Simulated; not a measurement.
# Match the barriers

Saddle point of C3H11Ga, singlet (C₃H₉Ga ([CH3][Ga]([CH3])[CH3]) + H₂ → C₂H₇Ga ([CH3][GaH][CH3]) + CH₄; bonds formed: Ga1–H6, C2–H5; bonds broken: Ga1–C2, H5–H6), PBE0-D4/def2-TZVP structure:

```
15
angstrom
Ga 0.0566 -0.3810 0.1928
C -0.1340 1.7916 -0.1862
C -1.7498 -1.1444 0.1617
C 1.8064 -0.9436 -0.4915
H 0.1394 1.0503 1.0859
H 0.3149 0.3017 1.8177
H -0.9980 2.3289 0.2105
H -0.3263 1.6162 -1.2501
H 0.7563 2.4205 -0.1207
H -2.1200 -1.2172 -0.8636
H -1.7592 -2.1464 0.5951
H -2.4374 -0.5172 0.7315
H 1.8098 -0.9463 -1.5840
H 2.5859 -0.2621 -0.1476
H 2.0555 -1.9505 -0.1515
```

Basis: def2-TZVPP, with def2-QZVPP for the basis limit; cores frozen in the correlated methods. Filled d shells of the heavier atoms are correlated. The def2 sets are not built for correlating such inner shells, so the correlated values are less sure here. B3LYP uses VWN-RPA correlation. Extrapolation: Hartree–Fock as exp(−7.88 √X), correlation as X^−2.97. Four methods, as single points on the PBE0-D4 structures, gave these electronic barriers from the start structure: 1.332, 1.397, 1.537, 1.933 eV.

Question: The methods were, in alphabetical order, B3LYP-D4, BHLYP-D4, BLYP-D4, HF. Which gave which? (Judge from chemistry; the calculation decides.)

Answer: The calculation gives: BLYP-D4 1.332; B3LYP-D4 1.397; BHLYP-D4 1.537; HF 1.933 eV. For comparison, CCSD(T) at an estimated basis limit (MP2 extrapolated from triple and quadruple zeta, plus CCSD(T) − MP2 in triple zeta) gives 1.430 eV.

The T1 diagnostic stays at or below 0.012. The end structure is not quite a true minimum (one mode of 49i cm⁻¹).

Labels in which every atom is bracketed show which atoms are joined, not bond orders.

For scale, one of the runs: CCSD(T)/def2-TZVPP, 295 basis functions, launched by `dft run in.yaml --threads 8 --pin off --events-out ev --progress --plain --max-ram 19148MiB`. Hardware: 8 CPU threads of an Intel Xeon, shared host. Wall time 4.5 min; peak host memory 9.4 GiB.
